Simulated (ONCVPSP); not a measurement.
# PBEsol ONCV dataset for hafnium (Hf), fully relativistic all-electron reference.

Input for ONCVPSP 4.0.1:

```
# ATOM AND REFERENCE CONFIGURATION
# atsym  z   nc   nv     iexc    psfile
  Hf 72.00   10    4  -116133      upf
#
#   n    l    f
    1    0    2.00
    2    0    2.00
    2    1    6.00
    3    0    2.00
    3    1    6.00
    3    2   10.00
    4    0    2.00
    4    1    6.00
    4    2   10.00
    4    3   14.00
    5    0    2.00
    5    1    6.00
    5    2    2.00
    6    0    2.00
#
# PSEUDOPOTENTIAL AND OPTIMIZATION
# lmax
    2
#
#   l,   rc,      ep,       ncon, nbas, qcut
    0    1.80    0.00    4    8    5.20
    1    1.40    0.00    4    7    5.10
    2    1.95    0.00    4    8    5.90
#
# LOCAL POTENTIAL
# lloc, lpopt,  rc(5),   dvloc0
    4    5    1.05    1.00
#
# VANDERBILT-KLEINMAN-BYLANDER PROJECTORs
# l, nproj, debl
    0    2    1.40
    1    3    2.80
    2    2    1.00
#
# MODEL CORE CHARGE
# icmod, fcfact, rcfact
    0    0.00    0.00
#
# LOG DERIVATIVE ANALYSIS
# epsh1, epsh2, depsh
   -4.00    5.00    0.02
#
# OUTPUT GRID
# rlmax, drl
    6.00    0.01
#
# TEST CONFIGURATIONS
# ncnf
    4
# nvcnf
#   n    l    f
    4
    5    0    2.00
    5    1    6.00
    5    2    2.00
    6    0    1.00
#
    4
    5    0    2.00
    5    1    6.00
    5    2    2.00
    6    0    0.00
#
    4
    5    0    2.00
    5    1    6.00
    5    2    1.00
    6    0    0.00
#
    4
    5    0    2.00
    5    1    6.00
    5    2    2.50
    6    0    1.50
#
```

Command:

```bash
oncvpspr.x < Hf.dat > Hf.out
```

Resulting log (shortened: citation, most of the input echo, consistency checks and plot data are left out):

```
ONCVPSP  (Optimized Norm-Conservinng Vanderbilt PSeudopotential)
relativistic version 4.0.1

#   n    l    f        energy (Ha)
    1    0    2.00    -2.3951963D+03
    2    0    2.00    -4.0936801D+02
    2    1    6.00    -3.4720476D+02    -3.9098278D+02
    3    0    2.00    -9.3261567D+01
    3    1    6.00    -7.5732812D+01    -8.5113376D+01
    3    2   10.00    -5.9894820D+01    -6.1941181D+01
    4    0    2.00    -1.8776643D+01
    4    1    6.00    -1.3290528D+01    -1.5440343D+01
    4    2   10.00    -7.4148142D+00    -7.8084719D+00
    4    3   14.00    -5.8932162D-01    -6.5343964D-01
    5    0    2.00    -2.4580834D+00
    5    1    6.00    -1.2269128D+00    -1.5134852D+00
    5    2    2.00    -9.3451834D-02    -1.1003377D-01
    6    0    2.00    -1.8863322D-01

Reference configufation results
  iterations    34
  all-electron total energy (Ha)   -1.50931146D+04

Begin loop to  construct optimized pseudo wave functions
and semi-local pseudopoentials for all angular momenta

Calculating optimized projector #   1

 for l=   0

    Fraction of norm inside rc  0.944378
    Optimizing pswf for qcut=   5.21 a_B^-1,  ecut=  13.55 Ha
    Residual kinetic energy error=  3.89D-04 Ha

    Energy error per electron        Cutoff
         Ha          eV             Ha
         0.01000     0.27211        7.66
         0.00100     0.02721       11.92
         0.00010     0.00272       40.74
         0.00001     0.00027       57.23

Calculating optimized projector #   2

 for l=   0

    Fraction of norm inside rc  0.055461
    Optimizing pswf for qcut=   5.21 a_B^-1,  ecut=  13.55 Ha
    Residual kinetic energy error=  2.87D-04 Ha

    Energy error per electron        Cutoff
         Ha          eV             Ha
         0.01000     0.27211        3.87
         0.00100     0.02721       11.29
         0.00010     0.00272       20.92
         0.00001     0.00027       61.12

   Wellstate for l =  1  n =  7 kap= -2
     eigenvalue =   1.5731
     asymptotic potential =   2.0731
     half-point radius =  3.8186

   Wellstate for l =  1  n =  8 kap= -2
     eigenvalue =   4.3731
     asymptotic potential =   4.8731
     half-point radius =  3.2836

Calculating optimized projector #   1

 for l=   1

    Fraction of norm inside rc  0.570529
    Optimizing pswf for qcut=   5.11 a_B^-1,  ecut=  13.05 Ha
    Residual kinetic energy error=  1.47D-02 Ha

    Energy error per electron        Cutoff
         Ha          eV             Ha
         0.01000     0.27211       15.62
         0.00100     0.02721       64.35
         0.00010     0.00272       77.32
         0.00001     0.00027      106.06

Calculating optimized projector #   2

 for l=   1

    Fraction of norm inside rc  0.063013
    Optimizing pswf for qcut=   5.11 a_B^-1,  ecut=  13.05 Ha
    Residual kinetic energy error=  6.71D-03 Ha

    Energy error per electron        Cutoff
         Ha          eV             Ha
         0.01000     0.27211        7.89
         0.00100     0.02721       28.60
         0.00010     0.00272       63.18
         0.00001     0.00027       98.01

Calculating optimized projector #   3

 for l=   1

    Fraction of norm inside rc  0.049544
    Optimizing pswf for qcut=   5.11 a_B^-1,  ecut=  13.05 Ha
    Residual kinetic energy error=  1.96D-02 Ha

    Energy error per electron        Cutoff
         Ha          eV             Ha
         0.01000     0.27211       16.22
         0.00100     0.02721       37.88
         0.00010     0.00272       97.88
         0.00001     0.00027      125.42

   Wellstate for l =  1  n =  7 kap=  1
     eigenvalue =   1.2865

   Wellstate for l =  1  n =  8 kap=  1
     eigenvalue =   4.3178

Calculating optimized projector #   1

 for l=   1

    Fraction of norm inside rc  0.665212
    Optimizing pswf for qcut=   5.11 a_B^-1,  ecut=  13.05 Ha
    Residual kinetic energy error=  1.05D-02 Ha

    Energy error per electron        Cutoff
         Ha          eV             Ha
         0.01000     0.27211       13.45
         0.00100     0.02721       64.27
         0.00010     0.00272       77.70
         0.00001     0.00027      107.39

Calculating optimized projector #   2

 for l=   1

    Fraction of norm inside rc  0.059541
    Optimizing pswf for qcut=   5.11 a_B^-1,  ecut=  13.05 Ha
    Residual kinetic energy error=  4.63D-03 Ha

    Energy error per electron        Cutoff
         Ha          eV             Ha
         0.01000     0.27211        8.46
         0.00100     0.02721       22.34
         0.00010     0.00272       63.74
         0.00001     0.00027       79.49

Calculating optimized projector #   3

 for l=   1

    Fraction of norm inside rc  0.053373
    Optimizing pswf for qcut=   5.11 a_B^-1,  ecut=  13.05 Ha
    Residual kinetic energy error=  1.33D-02 Ha

    Energy error per electron        Cutoff
         Ha          eV             Ha
         0.01000     0.27211       15.67
         0.00100     0.02721       34.18
         0.00010     0.00272       65.97
         0.00001     0.00027      112.97

   Wellstate for l =  2  n =  6 kap= -3
     eigenvalue =   0.9065
     asymptotic potential =   1.4065
     half-point radius =  3.7809

Calculating optimized projector #   1

 for l=   2

    Fraction of norm inside rc  0.379297
    Optimizing pswf for qcut=   5.90 a_B^-1,  ecut=  17.40 Ha
    Residual kinetic energy error=  4.68D-06 Ha

    Energy error per electron        Cutoff
         Ha          eV             Ha
         0.01000     0.27211        8.53
         0.00100     0.02721       11.70
         0.00010     0.00272       14.37
         0.00001     0.00027       16.80

Calculating optimized projector #   2

 for l=   2

    Fraction of norm inside rc  0.219118
    Optimizing pswf for qcut=   5.90 a_B^-1,  ecut=  17.40 Ha
    Residual kinetic energy error=  8.38D-06 Ha

    Energy error per electron        Cutoff
         Ha          eV             Ha
         0.01000     0.27211        9.57
         0.00100     0.02721       12.66
         0.00010     0.00272       15.26
         0.00001     0.00027       17.33

   Wellstate for l =  2  n =  6 kap=  2
     eigenvalue =   0.8900

Calculating optimized projector #   1

 for l=   2

    Fraction of norm inside rc  0.417614
    Optimizing pswf for qcut=   5.90 a_B^-1,  ecut=  17.40 Ha
    Residual kinetic energy error=  1.00D-05 Ha

    Energy error per electron        Cutoff
         Ha          eV             Ha
         0.01000     0.27211        9.05
         0.00100     0.02721       12.36
         0.00010     0.00272       15.05
         0.00001     0.00027       17.58

Calculating optimized projector #   2

 for l=   2

    Fraction of norm inside rc  0.215430
    Optimizing pswf for qcut=   5.90 a_B^-1,  ecut=  17.40 Ha
    Residual kinetic energy error=  1.67D-05 Ha

    Energy error per electron        Cutoff
         Ha          eV             Ha
         0.01000     0.27211       10.00
         0.00100     0.02721       13.09
         0.00010     0.00272       15.74
         0.00001     0.00027       17.96

Construct Vanderbilt / Kleinmman-Bylander projectors

B matrix Hermiticity error, ll=  0  kap= -1
   1   2    2.5692D-04

  Orthonormal projector coefficients  1.3600E+01  1.9595E+00

B matrix Hermiticity error, ll=  1  kap= -2
   1   2   -3.5603D-04
   1   3    7.1236D-04
   2   3    1.7113D-04

  Orthonormal projector coefficients  3.0403E+01  1.1819E+01  3.1647E+00

B matrix Hermiticity error, ll=  1  kap=  1
   1   2   -4.2243D-04
   1   3    8.0862D-04
   2   3    1.7888D-04

  Orthonormal projector coefficients  1.7917E+01  8.3264E+00  3.2575E+00

B matrix Hermiticity error, ll=  2  kap= -3
   1   2    8.5581D-05

  Orthonormal projector coefficients  6.0052E+00  5.1712E-01

B matrix Hermiticity error, ll=  2  kap=  2
   1   2    9.0443D-05

  Orthonormal projector coefficients  6.1043E+00  5.6702E-01

 Orthonormal scalar projector coefficients, l =  1
  2.4375E+01  1.1135E+01  3.4385E+00  1.1061E+00  3.5993E-02  9.3868E-04

 Orthonormal spin-orbit projector coefficients, l =  1
  1.4703E+01 -4.3149E+00 -1.0508E+00  1.0265E+00  2.4414E-01 -1.6701E-02

 Orthonormal scalar projector coefficients, l =  2
  6.0418E+00  5.3801E-01  2.0067E-03  7.4673E-05

 Orthonormal spin-orbit projector coefficients, l =  2
 -1.4271E-01  7.0715E-02  1.3951E-02 -1.5376E-03

Pseudoatom total energy  -49.400696

Diagnostic tests using Vanderbilt-Kleinman-Bylander pseudopotentials
  relativistic with J = L +/- 1/2 projectors

   l  kap   rcore       rmatch      e in        delta e    norm test   slope test

   0  -1   1.8023093   1.8570313  -2.4580834   0.0000010   1.0001631   1.0001552
   0  -1   1.8023093   1.8570313  -0.1886332   0.0000029   1.0000423   1.0000378

   1  -2   1.4018906   1.4444551  -1.2269128  -0.0000205   1.0001389   1.0001839
   1   1   1.4018906   1.4444551  -1.5134852  -0.0000008   1.0001662   1.0001730
   1  -2   1.4018906   1.4444551   1.5730872   0.0000058   1.0004586   1.0004586
   1   1   1.4018906   1.4444551   1.5178257   0.0000167   1.0004952   1.0004952
   1  -2   1.4018906   1.4444551   4.3730872   0.0001194   1.0006031   1.0006031
   1   1   1.4018906   1.4444551   4.3119750   0.0001774   1.0005850   1.0005850

   2  -3   1.9597517   2.0192540  -0.0934518  -0.0000009   1.0000405   1.0000745
   2   2   1.9597517   2.0192540  -0.1100338   0.0000063   1.0000514   1.0000279
   2  -3   1.9597517   2.0192540   0.9065482   0.0000026   1.0002071   1.0002071
   2   2   1.9597517   2.0192540   0.8893904   0.0000030   1.0002116   1.0002116

Diagnostic tests using Vanderbilt-Kleinman-Bylander pseudopotentials
  relativistic with scalar and spin-orbit non-local projectors

   l  kap   rcore       rmatch      e in        delta e    norm test   slope test

   0  -1   1.8023093   1.8570313  -2.4580834   0.0000010   1.0001631   1.0001552
   0  -1   1.8023093   1.8570313  -0.1886332   0.0000029   1.0000423   1.0000378

   1  -2   1.4018906   1.4444551  -1.2269128  -0.0001839   1.0001318   0.9999290
   1   1   1.4018906   1.4444551  -1.5134852  -0.0001769   1.0001651   1.0000116
   1  -2   1.4018906   1.4444551   1.5730872  -0.0001604   1.0004289   1.0004289
   1   1   1.4018906   1.4444551   1.5178257  -0.0000834   1.0004630   1.0004630
   1  -2   1.4018906   1.4444551   4.3730872   0.0001007   1.0005886   1.0005886
   1   1   1.4018906   1.4444551   4.3119750   0.0001773   1.0005843   1.0005843

   2  -3   1.9597517   2.0192540  -0.0934518  -0.0001770   0.9997794   0.9967313
   2   2   1.9597517   2.0192540  -0.1100338  -0.0001859   0.9998419   0.9974324
   2  -3   1.9597517   2.0192540   0.9065482  -0.0004246   1.0001529   1.0001529
   2   2   1.9597517   2.0192540   0.8893904  -0.0004061   1.0001458   1.0001458

Ghost test for J = L + 1/2

 Testing for bound ghosts
   n   l    E NL Schr. Eq   E Basis Diag.   E Cutoff

   1   0       -2.458082       -2.458080     81.40
   2   0       -0.188630       -0.139765     81.40

   2   1       -1.226933       -1.226007    153.91

   3   2       -0.093453       -0.082395     89.49

 Testing for highly-localized positive-energy ghosts
       l    <radius>/rc     E Basis Diag.   E Cutoff

       0        0.278317        0.835158     81.40  WARNING - GHOST(+)

       1        0.743563       14.380377    153.91  WARNING - GHOST(+)

Ghost test for J = L - 1/2

 Testing for bound ghosts
   n   l    E NL Schr. Eq   E Basis Diag.   E Cutoff

   1   0       -2.458082       -2.458080     81.40
   2   0       -0.188630       -0.139765     81.40

   2   1       -1.513486       -1.513161    153.91

   3   2       -0.110028       -0.101144     89.49

 Testing for highly-localized positive-energy ghosts
       l    <radius>/rc     E Basis Diag.   E Cutoff

       0        0.278317        0.835158     81.40  WARNING - GHOST(+)

Test configuration 0

   n   l kap    f        eae           eps        diff
   1   0  -1  2.0000-2395.19633783
   2   0  -1  2.0000 -409.36801152
   2   1  -2  4.0000 -347.20475658
   2   1   1  2.0000 -390.98277674
   3   0  -1  2.0000  -93.26156652
   3   1  -2  4.0000  -75.73281158
   3   1   1  2.0000  -85.11337624
   3   2  -3  6.0000  -59.89481987
   3   2   2  4.0000  -61.94118132
   4   0  -1  2.0000  -18.77664301
   4   1  -2  4.0000  -13.29052766
   4   1   1  2.0000  -15.44034260
   4   2  -3  6.0000   -7.41481421
   4   2   2  4.0000   -7.80847189
   4   3  -4  8.0000   -0.58932162
   4   3   3  6.0000   -0.65343964
   5   0  -1  2.0000   -2.45808335   -2.45808239    9.62E-07
   5   1  -2  4.0000   -1.22691280   -1.22693332   -2.05E-05
   5   1   1  2.0000   -1.51348516   -1.51348597   -8.07E-07
   5   2  -3  1.2000   -0.09345183   -0.09345273   -8.91E-07
   5   2   2  0.8000   -0.11003377   -0.11002751    6.26E-06
   6   0  -1  2.0000   -0.18863322   -0.18863035    2.87E-06

    Total energies and differences
      AE_ref= -1.50931146E+04  AE_tst= -1.50931146E+04  dif=  0.00E+00
      PS_ref= -4.94006956E+01  PS_tst= -4.94006956E+01  dif=  1.63E-13
      PSP excitation error= -1.63E-13

Test configuration 1

   n   l kap    f        eae           eps        diff
   1   0  -1  2.0000-2395.45382285
   2   0  -1  2.0000 -409.62368433
   2   1  -2  4.0000 -347.46046912
   2   1   1  2.0000 -391.23861310
   3   0  -1  2.0000  -93.51712619
   3   1  -2  4.0000  -75.98837219
   3   1   1  2.0000  -85.36894952
   3   2  -3  6.0000  -60.15030336
   3   2   2  4.0000  -62.19666413
   4   0  -1  2.0000  -19.03223208
   4   1  -2  4.0000  -13.54608895
   4   1   1  2.0000  -15.69592003
   4   2  -3  6.0000   -7.67028097
   4   2   2  4.0000   -8.06395214
   4   3  -4  8.0000   -0.84466250
   4   3   3  6.0000   -0.90878913
   5   0  -1  2.0000   -2.71339596   -2.71477576   -1.38E-03
   5   1  -2  4.0000   -1.48260439   -1.48314299   -5.39E-04
   5   1   1  2.0000   -1.76909311   -1.76980485   -7.12E-04
   5   2  -3  1.2000   -0.33244543   -0.33243189    1.35E-05
   5   2   2  0.8000   -0.35134349   -0.35134655   -3.06E-06
   6   0  -1  1.0000   -0.40445727   -0.40440983    4.74E-05

    Total energies and differences
      AE_ref= -1.50931146E+04  AE_tst= -1.50928202E+04  dif=  2.94E-01
      PS_ref= -4.94006956E+01  PS_tst= -4.91062758E+01  dif=  2.94E-01
      PSP excitation error=  1.15E-05

Test configuration 2

   n   l kap    f        eae           eps        diff
   1   0  -1  2.0000-2395.75536577
   2   0  -1  2.0000 -409.92267901
   2   1  -2  4.0000 -347.75953030
   2   1   1  2.0000 -391.53786184
   3   0  -1  2.0000  -93.81551267
   3   1  -2  4.0000  -76.28675788
   3   1   1  2.0000  -85.66737734
   3   2  -3  6.0000  -60.44864689
   3   2   2  4.0000  -62.49501838
   4   0  -1  2.0000  -19.33074169
   4   1  -2  4.0000  -13.84462203
   4   1   1  2.0000  -15.99442814
   4   2  -3  6.0000   -7.96873874
   4   2   2  4.0000   -8.36241269
   4   3  -4  8.0000   -1.14283713
   4   3   3  6.0000   -1.20699314
   5   0  -1  2.0000   -3.01145912   -3.01549961   -4.04E-03
   5   1  -2  4.0000   -1.77949256   -1.78113466   -1.64E-03
   5   1   1  2.0000   -2.06670866   -2.06893493   -2.23E-03
   5   2  -3  1.2000   -0.60473190   -0.60445551    2.76E-04
   5   2   2  0.8000   -0.62620471   -0.62602175    1.83E-04
   6   0  -1  0.0000   -0.63901668   -0.63901668    0.00E+00

    Total energies and differences
      AE_ref= -1.50931146E+04  AE_tst= -1.50922997E+04  dif=  8.15E-01
      PS_ref= -4.94006956E+01  PS_tst= -4.85860571E+01  dif=  8.15E-01
      PSP excitation error=  3.25E-04

Test configuration 3

psatom_r: WARNING lschvkbb convergence error n,l,kap,iter=   3   2  -3

ea(ii),et,emin,emax -1.025779E-01 -1.128357E-01 -1.128357E-01 -1.128357E-01

psatom_r: WARNING lschvkbb convergence error n,l,kap,iter=   1   0  -1

ea(ii),et,emin,emax -2.482887E+00 -2.234598E+00 -2.234598E+00 -2.234598E+00

psatom_r: WARNING lschvkbb convergence error n,l,kap,iter=   2   1  -2

ea(ii),et,emin,emax -1.251172E+00 -1.126055E+00 -1.126055E+00 -1.126055E+00

psatom_r: WARNING lschvkbb convergence error n,l,kap,iter=   3   2  -3

ea(ii),et,emin,emax -1.025779E-01 -9.232010E-02 -9.232010E-02 -9.232010E-02

psatom_r: WARNING lschvkbb convergence error n,l,kap,iter=   2   0  -1

ea(ii),et,emin,emax -2.066647E-01 -1.859982E-01 -1.859982E-01 -1.859982E-01
run_config_r: WARNING for fully non-local PS atom,
 WARNING no output for configuration 4

Test configuration 4

   n   l kap    f        eae           eps        diff
   1   0  -1  2.0000-2395.17064888
   2   0  -1  2.0000 -409.34067989
   2   1  -2  4.0000 -347.17745008
   2   1   1  2.0000 -390.95556747
   3   0  -1  2.0000  -93.23464100
   3   1  -2  4.0000  -75.70588828
   3   1   1  2.0000  -85.08643908
   3   2  -3  6.0000  -59.86775313
   3   2   2  4.0000  -61.91410112
   4   0  -1  2.0000  -18.74954187
   4   1  -2  4.0000  -13.26330173
   4   1   1  2.0000  -15.41320829
   4   2  -3  6.0000   -7.38741052
   4   2   2  4.0000   -7.78110722
   4   3  -4  8.0000   -0.56186014
   4   3   3  6.0000   -0.62596479
   5   0  -1  2.0000   -2.43029330   -2.43026333    3.00E-05
   5   1  -2  4.0000   -1.20164972   -1.20133144    3.18E-04
   5   1   1  2.0000   -1.48701179   -1.48665777    3.54E-04
   5   2  -3  1.5000   -0.07934474   -0.07925428    9.05E-05
   5   2   2  1.0000   -0.09496535   -0.09485479    1.11E-04
   6   0  -1  1.5000   -0.18099991   -0.18103125   -3.13E-05

    Total energies and differences
      AE_ref= -1.50931146E+04  AE_tst= -1.50930686E+04  dif=  4.60E-02
      PS_ref= -4.94006956E+01  PS_tst= -4.93546145E+01  dif=  4.61E-02
      PSP excitation error= -3.51E-05
```

The run took about 6.9 s on one core of a shared server CPU.
